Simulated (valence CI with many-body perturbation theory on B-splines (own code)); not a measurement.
**No70+: electric-dipole lines**

Level of theory: relativistic CI+MBPT: four valence electrons over a frozen Dirac-Fock core [Ar] 3d10, radial functions for each j: 11 s, 11 p, 9 d, 7 f, 5 g, 2 h, 1 i, with the one-electron correlation potential Σ1, the two-electron term Σ2, the three-electron term Σ3, Breit, model QED; selected CI, second order for the rest (own B-spline code, finite nucleus).

No measured spectrum was set against this ion. As an estimate, large intervals hold to a few tenths of a per cent, small ones and those within an open d or f shell to about a per cent.

Lines 201 to 244 of 244 in falling wavelength, among levels below 126.58 Ry, chosen from the strongest by gf and those to the six lowest levels. Wavelengths and rates use the calculated energies. Electric multipoles are in the length gauge, E1 and E2 with the static RPA response of the core. Weak lines are less certain than strong ones. Lines between different terms over intervals too small for the method are left out, as are lines whose strength nearly cancels. The highest levels of a list are the least certain.

Levels are named by their leading jj configuration (3d3/2^4 stands for four electrons in 3d with j = 3/2), which in mixed levels can hold well under half, so a name can repeat and another be missing. Letters in brackets count levels of one name in rising energy.

| λ vac (nm) | Upper | Lower | A (s⁻¹) | S (a.u.) |
| --- | --- | --- | --- | --- |
| 1.470 | (4s 4p1/2 4p3/2 4d5/2) J=3 [a] | (4s^2 4p1/2 4d3/2) J=2 | 3.22e+08 | 3.53e-06 |
| 1.459 | (4s 4p1/2 4p3/2 4d3/2) J=1 [d] | (4s 4p1/2^2 4p3/2) J=2 | 1.07e+11 | 4.93e-04 |
| 1.459 | (4s 4p1/2 4p3/2 4d5/2) J=3 [b] | (4s^2 4p1/2 4d3/2) J=2 | 1.37e+09 | 1.47e-05 |
| 1.456 | (4s 4p1/2 4p3/2 4d5/2) J=1 [a] | (4s^2 4p1/2 4d3/2) J=2 | 5.37e+10 | 2.45e-04 |
| 1.455 | (4s 4p1/2 4p3/2 4d3/2) J=2 [d] | (4s 4p1/2^2 4p3/2) J=2 | 7.60e+11 | 5.77e-03 |
| 1.449 | (4s 4p1/2 4p3/2 4d5/2) J=2 [b] | (4s^2 4p1/2 4d3/2) J=2 | 9.37e+11 | 7.03e-03 |
| 1.440 | (4s 4p1/2 4p3/2 4d5/2) J=3 [c] | (4s^2 4p1/2 4d3/2) J=2 | 1.46e+09 | 1.50e-05 |
| 1.433 | (4s 4p1/2 4p3/2 4d5/2) J=1 [b] | (4s^2 4p1/2 4d3/2) J=2 | 2.78e+09 | 1.21e-05 |
| 1.427 | (4s 4p1/2^2 4f7/2) J=3 | (4s^2 4p1/2 4p3/2) J=2 | 2.09e+09 | 2.10e-05 |
| 1.417 | (4s 4p1/2 4p3/2 4d5/2) J=1 [c] | (4s^2 4p1/2 4d3/2) J=2 | 8.81e+09 | 3.71e-05 |
| 1.414 | (4s 4p1/2 4p3/2 4d5/2) J=2 [c] | (4s^2 4p1/2 4d3/2) J=2 | 6.68e+09 | 4.66e-05 |
| 1.411 | (4s 4p1/2 4p3/2 4d5/2) J=3 [d] | (4s^2 4p1/2 4d3/2) J=2 | 4.02e+09 | 3.90e-05 |
| 1.406 | (4s 4p1/2 4p3/2 4d5/2) J=2 [d] | (4s^2 4p1/2 4d3/2) J=2 | 3.27e+08 | 2.24e-06 |
| 1.394 | (4s 4p1/2 4p3/2 4d5/2) J=2 [a] | (4s 4p1/2^2 4p3/2) J=1 | 1.11e+10 | 7.44e-05 |
| 1.382 | (4s^2 4d3/2^2) J=2 | (4s 4p1/2^2 4p3/2) J=1 | 1.02e+09 | 6.65e-06 |
| 1.368 | (4s 4p1/2 4p3/2 4d5/2) J=1 [a] | (4s 4p1/2^2 4p3/2) J=1 | 3.47e+11 | 1.32e-03 |
| 1.362 | (4s 4p1/2 4p3/2 4d5/2) J=2 [b] | (4s 4p1/2^2 4p3/2) J=1 | 1.85e+11 | 1.16e-03 |
| 1.361 | (4s 4p1/2 4p3/2 4d5/2) J=2 [a] | (4s 4p1/2^2 4p3/2) J=2 | 8.90e+10 | 5.53e-04 |
| 1.359 | (4s^2 4d3/2^2) J=0 | (4s 4p1/2^2 4p3/2) J=1 | 7.11e+09 | 8.81e-06 |
| 1.349 | (4s^2 4d3/2^2) J=2 | (4s 4p1/2^2 4p3/2) J=2 | 1.50e+09 | 9.09e-06 |
| 1.348 | (4s 4p1/2 4p3/2 4d5/2) J=3 [a] | (4s 4p1/2^2 4p3/2) J=2 | 2.00e+11 | 1.69e-03 |
| 1.348 | (4s 4p1/2 4p3/2 4d5/2) J=1 [b] | (4s 4p1/2^2 4p3/2) J=1 | 6.40e+10 | 2.32e-04 |
| 1.345 | (4s^2 4p3/2 4d5/2) J=2 | (4s^2 4p1/2 4p3/2) J=2 | 2.27e+10 | 1.37e-04 |
| 1.338 | (4s 4p1/2 4p3/2 4d5/2) J=3 [b] | (4s 4p1/2^2 4p3/2) J=2 | 8.97e+10 | 7.42e-04 |
| 1.336 | (4s^2 4p3/2 4d5/2) J=2 | (4s^2 4p1/2 4p3/2) J=1 | 7.95e+09 | 4.68e-05 |
| 1.336 | (4s 4p1/2 4p3/2 4d5/2) J=1 [a] | (4s 4p1/2^2 4p3/2) J=2 | 7.09e+09 | 2.50e-05 |
| 1.334 | (4s 4p1/2 4p3/2 4d5/2) J=1 [c] | (4s 4p1/2^2 4p3/2) J=1 | 6.46e+09 | 2.27e-05 |
| 1.333 | (4s 4p1/2 4p3/2 4d5/2) J=0 | (4s 4p1/2^2 4p3/2) J=1 | 9.21e+11 | 1.08e-03 |
| 1.331 | (4s 4p1/2 4p3/2 4d5/2) J=2 [c] | (4s 4p1/2^2 4p3/2) J=1 | 1.67e+09 | 9.71e-06 |
| 1.330 | (4s 4p1/2 4p3/2 4d5/2) J=2 [b] | (4s 4p1/2^2 4p3/2) J=2 | 1.39e+11 | 8.08e-04 |
| 1.325 | (4s 4p1/2 4p3/2 4d5/2) J=2 [d] | (4s 4p1/2^2 4p3/2) J=1 | 9.55e+10 | 5.48e-04 |
| 1.323 | (4s 4p1/2 4p3/2 4d5/2) J=3 [c] | (4s 4p1/2^2 4p3/2) J=2 | 1.64e+11 | 1.31e-03 |
| 1.320 | (4s^2 4p3/2 4d5/2) J=3 | (4s^2 4p1/2 4p3/2) J=2 | 1.17e+10 | 9.34e-05 |
| 1.316 | (4s 4p1/2 4p3/2 4d5/2) J=1 [b] | (4s 4p1/2^2 4p3/2) J=2 | 9.63e+10 | 3.25e-04 |
| 1.313 | (4s^2 4p3/2 4d5/2) J=1 | (4s^2 4p1/2 4p3/2) J=2 | 6.89e+10 | 2.31e-04 |
| 1.304 | (4s^2 4p3/2 4d5/2) J=1 | (4s^2 4p1/2 4p3/2) J=1 | 1.57e+10 | 5.17e-05 |
| 1.303 | (4s 4p1/2 4p3/2 4d5/2) J=1 [c] | (4s 4p1/2^2 4p3/2) J=2 | 9.40e+09 | 3.08e-05 |
| 1.300 | (4s 4p1/2 4p3/2 4d5/2) J=2 [c] | (4s 4p1/2^2 4p3/2) J=2 | 9.92e+09 | 5.38e-05 |
| 1.298 | (4s 4p1/2 4p3/2 4d5/2) J=3 [d] | (4s 4p1/2^2 4p3/2) J=2 | 4.72e+10 | 3.56e-04 |
| 1.294 | (4s 4p1/2 4p3/2 4d5/2) J=2 [d] | (4s 4p1/2^2 4p3/2) J=2 | 1.76e+11 | 9.40e-04 |
| 0.9537 | (4s 4p1/2 4p3/2^2) J=1 [a] | (4s^2 4p1/2^2) J=0 | 4.11e+09 | 5.28e-06 |
| 0.9508 | (4s 4p1/2 4p3/2^2) J=1 [b] | (4s^2 4p1/2^2) J=0 | 6.19e+09 | 7.88e-06 |
| 0.8999 | (4s^2 4p3/2 4d3/2) J=1 | (4s^2 4p1/2^2) J=0 | 5.24e+07 | 5.65e-08 |
| 0.8280 | (4s^2 4p3/2 4d5/2) J=1 | (4s^2 4p1/2^2) J=0 | 4.48e+09 | 3.77e-06 |

Cost: the run behind this took 3 min (wall time) on one thread of Intel Xeon 6975P-C (Granite Rapids). The host was shared with other jobs.
